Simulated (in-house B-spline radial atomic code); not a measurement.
Response and correlation of the rutherfordium ion Rf⁷⁶⁺

Closed shell [Ar] 3d10. Computed with a B-spline radial code for spherical atoms: Dirac-Hartree-Fock, relativistic RPA (time-dependent Dirac-Hartree-Fock) for the response and second-order many-body perturbation theory for correlation, no-pair Dirac-Coulomb Hamiltonian, finite nucleus.

| multipole (bohr³, bohr⁵, bohr⁷) | uncoupled | coupled RPA |
| --- | --- | --- |
| dipole | 0.00039089 | 0.00038517 |
| quadrupole | 8.6979e-06 | 8.8552e-06 |
| octupole | 2.838e-07 | ? |

What is the coupled octupole polarisability?

2.9006e-07 atomic units, +2 % against the uncoupled value.

Which subshells carry the dipole polarisability?

3d5/2 48.2 %, 3d3/2 29.3 %, 3p3/2 17.9 %.

What does the dipole shielding factor come to?

The dipole shielding factor is 0.270, against the exact N/Z = 28/104 = 0.269 of the non-relativistic theorem.

Dipole polarisability at imaginary frequency:

```
u (Eh)  α(iu) (bohr³)
     0      0.0003852
  13.5      0.0003834
  33.8      0.0003745
  67.6      0.0003461
   101      0.0003086
   135      0.0002683
   203      0.0001975
   270      0.0001467
   338       0.000111
   473      6.877e-05
   676      3.895e-05
  1010      1.959e-05
  1350      1.166e-05
  2030      5.498e-06
  3380      2.089e-06
  6760      5.435e-07
```

What dispersion coefficients follow for two such ions (the dispersion part alone)?

C6 = (3/π)∫α(iu)²du = 2.343e-05 hartree·bohr⁶ and C8 = 2.811e-06 hartree·bohr⁸.

Lowest J = 1 odd-parity excitations:

| energy (eV) | oscillator strength | leading channel | weight |
| --- | --- | --- | --- |
| 3999.6 | 0.235 | 3d3/2 → p1/2 | 1.0 |
| 4306.5 | 0.325 | 3d5/2 → p3/2 | 0.98 |
| 4442.8 | 0.411 | 3p3/2 → s1/2 | 0.98 |
| 4647.3 | 0.0332 | 3d3/2 → p3/2 | 0.998 |
| 4928.8 | 0.00975 | 3d5/2 → f5/2 | 0.966 |
| 5018.4 | 3.86 | 3d5/2 → f7/2 | 0.945 |
| 5313.8 | 4.2 | 3d3/2 → f5/2 | 0.98 |
| 5520.5 | 0.126 | 3p3/2 → d3/2 | 0.996 |

Second-order correlation energy by the highest angular momentum of the excited pair (hartree): s -0.04596, p -0.2715, d -0.5061, f -0.5669, g -0.1873, h -0.08129, i -0.03667, k -0.01852.

What is the second-order correlation energy at the partial-wave limit?

The listed waves sum to -1.7143 hartree; extrapolating the increments as (l + 1/2)⁻⁴ gives -1.7521 hartree, -1.7 eV per electron.

Time and hardware: the run behind this took 4.5 s on one thread (processor not recorded).
